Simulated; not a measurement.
Born–Oppenheimer molecular dynamics of C2H11NSi (15 atoms, charge 0, multiplicity 1). It starts from a rough guess of a transition structure, not a stationary point.

Computed with UKS PBE0/6-31G.

| Item | Value |
| --- | --- |
| ensemble | NVE (velocity Verlet) |
| time step | 0.5 fs |
| steps asked | 150 |
| starting velocities drawn for | 300 K |
| seed | 132785 |

Frames 2.5 fs apart, positions in Å.

Velocities at 30 fs (Å/ps):

```
Si 5.56 2.64 -1.49
H -11.49 -48.36 81.87
C -0.18 4.52 0.28
C -1.52 0.62 -9.65
H 19.80 14.70 -11.49
H -24.94 -76.45 87.33
N -2.64 1.47 -6.17
H -17.30 -9.80 19.35
H -2.30 16.82 19.29
H -6.10 4.63 6.20
H -13.36 -15.94 5.63
H -17.16 13.71 -7.58
H -15.57 2.17 1.39
H -22.49 -56.09 9.02
H 12.80 -0.54 28.02
```

```xyz
15
Properties=species:S:1:pos:R:3 time_fs=30 energy_less_start_eV=-1.300 T=1076
Si -0.455 0.063 0.122
H -0.721 -1.849 3.743
C 0.009 -1.640 -0.555
C -0.315 1.329 -1.323
H -1.604 0.165 1.028
H -0.348 -1.462 3.368
N 0.670 0.528 1.176
H -0.155 -1.649 -1.654
H -0.436 -2.459 -0.028
H 1.095 -1.676 -0.437
H -0.571 2.317 -0.954
H 0.770 1.247 -1.602
H -0.937 1.000 -2.142
H 0.622 0.771 2.145
H 1.569 0.578 0.819
15
Properties=species:S:1:pos:R:3 time_fs=32.5 energy_less_start_eV=-1.519 T=1202
Si -0.445 0.069 0.114
H -0.807 -2.029 4.006
C 0.009 -1.627 -0.556
C -0.319 1.327 -1.346
H -1.595 0.196 0.999
H -0.352 -1.594 3.527
N 0.671 0.535 1.169
H -0.207 -1.687 -1.601
H -0.450 -2.433 0.021
H 1.088 -1.672 -0.418
H -0.603 2.289 -0.944
H 0.715 1.292 -1.626
H -0.979 1.013 -2.155
H 0.559 0.632 2.167
H 1.653 0.586 0.886
15
Properties=species:S:1:pos:R:3 time_fs=35 energy_less_start_eV=-1.641 T=1278
Si -0.441 0.073 0.099
H -0.867 -2.185 4.242
C 0.008 -1.614 -0.555
C -0.328 1.320 -1.364
H -1.660 0.215 0.971
H -0.383 -1.750 3.714
N 0.694 0.548 1.181
H -0.274 -1.749 -1.588
H -0.462 -2.416 0.058
H 1.096 -1.682 -0.403
H -0.633 2.288 -0.945
H 0.694 1.353 -1.679
H -1.014 1.043 -2.186
H 0.495 0.499 2.177
H 1.721 0.604 0.972
15
Properties=species:S:1:pos:R:3 time_fs=37.5 energy_less_start_eV=-1.795 T=1369
Si -0.442 0.078 0.078
H -0.861 -2.281 4.406
C 0.005 -1.607 -0.550
C -0.345 1.311 -1.379
H -1.749 0.220 0.922
H -0.479 -1.966 3.971
N 0.736 0.566 1.207
H -0.336 -1.822 -1.598
H -0.459 -2.385 0.074
H 1.097 -1.704 -0.407
H -0.653 2.290 -0.963
H 0.709 1.419 -1.755
H -1.025 1.084 -2.212
H 0.451 0.384 2.168
H 1.710 0.628 1.081
15
Properties=species:S:1:pos:R:3 time_fs=40 energy_less_start_eV=-1.902 T=1430
Si -0.446 0.085 0.053
H -0.942 -2.447 4.670
C 0.000 -1.607 -0.548
C -0.363 1.305 -1.394
H -1.809 0.207 0.836
H -0.488 -2.111 4.128
N 0.778 0.583 1.244
H -0.364 -1.881 -1.570
H -0.448 -2.357 0.090
H 1.082 -1.730 -0.439
H -0.662 2.283 -0.995
H 0.679 1.471 -1.817
H -1.024 1.120 -2.236
H 0.438 0.296 2.153
H 1.752 0.664 1.178
15
Properties=species:S:1:pos:R:3 time_fs=42.5 energy_less_start_eV=-1.714 T=1321
Si -0.450 0.094 0.029
H -1.004 -2.600 4.910
C -0.009 -1.614 -0.549
C -0.377 1.304 -1.410
H -1.821 0.183 0.718
H -0.515 -2.269 4.308
N 0.811 0.597 1.285
H -0.364 -1.914 -1.516
H -0.445 -2.351 0.131
H 1.067 -1.756 -0.494
H -0.669 2.280 -1.027
H 0.597 1.495 -1.846
H -1.032 1.133 -2.268
H 0.459 0.235 2.162
H 1.852 0.710 1.252
15
Properties=species:S:1:pos:R:3 time_fs=45 energy_less_start_eV=-1.610 T=1259
Si -0.450 0.106 0.004
H -0.995 -2.705 5.064
C -0.018 -1.627 -0.547
C -0.393 1.309 -1.427
H -1.803 0.153 0.596
H -0.613 -2.475 4.575
N 0.841 0.609 1.324
H -0.373 -1.938 -1.506
H -0.438 -2.354 0.186
H 1.067 -1.776 -0.557
H -0.687 2.294 -1.047
H 0.550 1.494 -1.869
H -1.054 1.119 -2.291
H 0.515 0.197 2.201
H 1.863 0.744 1.305
15
Properties=species:S:1:pos:R:3 time_fs=47.5 energy_less_start_eV=-1.657 T=1284
Si -0.445 0.120 -0.019
H -1.071 -2.859 5.326
C -0.028 -1.647 -0.541
C -0.415 1.319 -1.447
H -1.802 0.127 0.502
H -0.627 -2.632 4.732
N 0.863 0.617 1.362
H -0.408 -1.960 -1.543
H -0.415 -2.344 0.225
H 1.067 -1.788 -0.615
H -0.715 2.311 -1.060
H 0.581 1.480 -1.903
H -1.083 1.081 -2.289
H 0.599 0.183 2.245
H 1.821 0.772 1.325
15
Properties=species:S:1:pos:R:3 time_fs=50 energy_less_start_eV=-1.489 T=1187
Si -0.433 0.134 -0.040
H -1.134 -3.009 5.570
C -0.036 -1.671 -0.537
C -0.435 1.336 -1.470
H -1.841 0.108 0.453
H -0.653 -2.793 4.908
N 0.868 0.620 1.396
H -0.454 -1.965 -1.546
H -0.383 -2.330 0.247
H 1.052 -1.793 -0.659
H -0.743 2.316 -1.081
H 0.605 1.451 -1.921
H -1.117 1.030 -2.266
H 0.687 0.187 2.287
H 1.858 0.820 1.298
15
Properties=species:S:1:pos:R:3 time_fs=52.5 energy_less_start_eV=-1.441 T=1158
Si -0.416 0.147 -0.057
H -1.126 -3.125 5.716
C -0.042 -1.694 -0.541
C -0.447 1.357 -1.496
H -1.887 0.101 0.439
H -0.751 -2.987 5.182
N 0.863 0.620 1.422
H -0.502 -1.956 -1.491
H -0.357 -2.339 0.272
H 1.031 -1.797 -0.689
H -0.770 2.320 -1.116
H 0.566 1.418 -1.915
H -1.154 0.975 -2.240
H 0.761 0.191 2.337
H 1.881 0.869 1.235
15
Properties=species:S:1:pos:R:3 time_fs=55 energy_less_start_eV=-1.484 T=1181
Si -0.397 0.160 -0.067
H -1.195 -3.268 5.974
C -0.046 -1.712 -0.545
C -0.457 1.376 -1.521
H -1.893 0.106 0.440
H -0.770 -3.155 5.344
N 0.857 0.620 1.439
H -0.574 -1.959 -1.436
H -0.339 -2.361 0.299
H 1.025 -1.809 -0.712
H -0.798 2.342 -1.161
H 0.514 1.401 -1.925
H -1.185 0.927 -2.217
H 0.818 0.197 2.370
H 1.796 0.895 1.169
15
Properties=species:S:1:pos:R:3 time_fs=57.5 energy_less_start_eV=-1.338 T=1097
Si -0.376 0.170 -0.071
H -1.259 -3.413 6.222
C -0.049 -1.723 -0.545
C -0.469 1.392 -1.542
H -1.841 0.126 0.446
H -0.796 -3.321 5.515
N 0.844 0.617 1.446
H -0.673 -1.986 -1.421
H -0.320 -2.371 0.306
H 1.029 -1.835 -0.740
H -0.824 2.377 -1.216
H 0.521 1.413 -1.992
H -1.202 0.900 -2.194
H 0.855 0.209 2.365
H 1.703 0.925 1.101
```

Of the whole run (75 fs, mean temperature of the second half 1233 K): The conserved energy stayed within 0.47 meV per atom of its start (net change -0.15 meV per atom), so the integration is sound. The kinetic energy rose, since the run started high on the potential surface and went downhill. It ends in pieces (C2H9NSi + H2), so much of that is their flight and rotation, not heat. A run of 0.075 ps of so small a system gives no equilibrium averages. The orbitals were unrestricted but ended closed-shell. Limits of this set-up: no polarisation functions.

The run took 12 min on 1 thread of Arm Neoverse V2, with other jobs on the host, peak memory 0.19 GiB.
